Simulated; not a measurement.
`C#CCBCC` + `NCCS` → `CCBCN` + `C#CCCS`  (formal exchange of groups at a B–C bond)

Program: an electronic-structure code. Geometries: PBE0-D4/def2-TZVP. ΔE: electronic, gas phase. CBS: MP2 limit from def2 TZ/QZ plus the TZ coupled-cluster correction, frozen cores. DFT in def2-TZVPP. One conformer a species, not always the lowest.

| level | ΔE (kJ/mol) |
| --- | --- |
| PBE | 15.6 |
| r2SCAN | 18.0 |
| CCSD/def2-TZVPP | 14.6 |
| SCS-MP2/def2-QZVPP | 15.6 |

Problem. What does CCSD(T)/CBS give? (An estimate is asked.)

Solution. Computed: +15.4 kJ/mol. The listed levels differ from it by 0.2, 2.6, -0.8, 0.2 kJ/mol.

Largest T1 diagnostic among the species: 0.011.

In def2-TZVPP, CCSD(T) changes the Hartree–Fock value by +7.0 kJ/mol (the triples alone add +1.8 kJ/mol) and MP2 changes it by +9.5 kJ/mol.

CCSD(T)/CBS has its own doubt, a few kJ/mol and more with outer-core shells, so smaller differences from it don't rank the levels.

Wall-clock times of runs on species here: CCSD(T)/def2-TZVPP single point (4 runs), 2 to 20 min each. They ran on 2 to 4 threads of various AMD EPYC, Arm Neoverse and Intel Xeon processors (where recorded). Some shared hosts; development build.
